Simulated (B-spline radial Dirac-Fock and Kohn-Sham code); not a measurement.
# Ionisation of each subshell: At⁴³⁺

System: the At⁴³⁺ ion in the configuration [Kr] 4d6; nuclear rms radius 5.5391 fm (A = 210).

Model: Dirac-Fock (average of configuration) total-energy differences with a finite nucleus, the Breit interaction including its frequency dependence, and self-energy and vacuum-polarisation corrections. Program: a B-spline atomic structure program. No correlation. Energies are counted from the vacuum level.

All terms are in eV, carry their sign (relaxation lowers the binding energy) and add up to the binding energy; ⟨r⟩ is the mean radius of the orbital in the initial state.

```
  subshell  −ε (Koopmans)  relaxation    Gaunt  retardation      QED  binding energy  ⟨r⟩ (bohr)
    K (1s)        98373.2      -67.43  -405.69        38.80  -193.66         97745.2       0.015
   L1 (2s)        19619.7      -29.00   -48.40         3.74   -30.49         19515.5       0.064
L2 (2p1/2)        18913.5      -34.08   -81.16         8.24    -1.33         18805.2       0.052
L3 (2p3/2)        16309.7      -29.55   -53.81        12.13    -3.62         16234.9       0.061
   M1 (3s)         6321.2       -8.23   -10.05         0.79    -7.30          6296.4       0.164
M2 (3p1/2)         6007.4       -9.22   -16.60         1.47    -0.52          5982.5       0.154
M3 (3p3/2)         5400.5       -7.77   -10.84         2.53    -0.97          5383.4       0.170
M4 (3d3/2)         4901.0      -10.11    -7.55         0.70     0.53          4884.5       0.148
M5 (3d5/2)         4774.3       -9.48    -5.41         0.76     0.21          4760.4       0.153
   N1 (4s)         2793.3       -1.35    -3.12         0.30    -2.25          2786.8       0.336
N2 (4p1/2)         2649.0       -1.47    -4.99         0.49    -0.15          2642.8       0.333
N3 (4p3/2)         2461.3       -1.22    -3.25         0.83    -0.30          2457.3       0.357
 N4,5 (4d)         2220.6       -1.32    -1.75         0.29     0.10          2217.9       0.353
```

For the deepest level, K (1s), the Breit terms make up -0.375 % of the binding energy, QED -0.198 % and orbital relaxation -0.069 %.

Spin-orbit splittings: 2p 2570.3 eV, 3p 599.1 eV, 3d 124.1 eV, 4p 185.5 eV.

Going to the tabulated ground configuration of the next ion removes an electron from N4,5 (4d), computed at 2217.9 eV. NIST lists 2203 ± 4 eV as the ionisation energy of this species (theoretical), -14.92 eV from the computed value. Where a p, d or f shell is open in either ion the computed value averages over both j values and all terms, while the table refers to the lowest levels; that difference holds spin-orbit splitting (largest in heavy or highly charged ions), term energies where several electrons share open shells, and correlation, and it can reach 10 % or more.
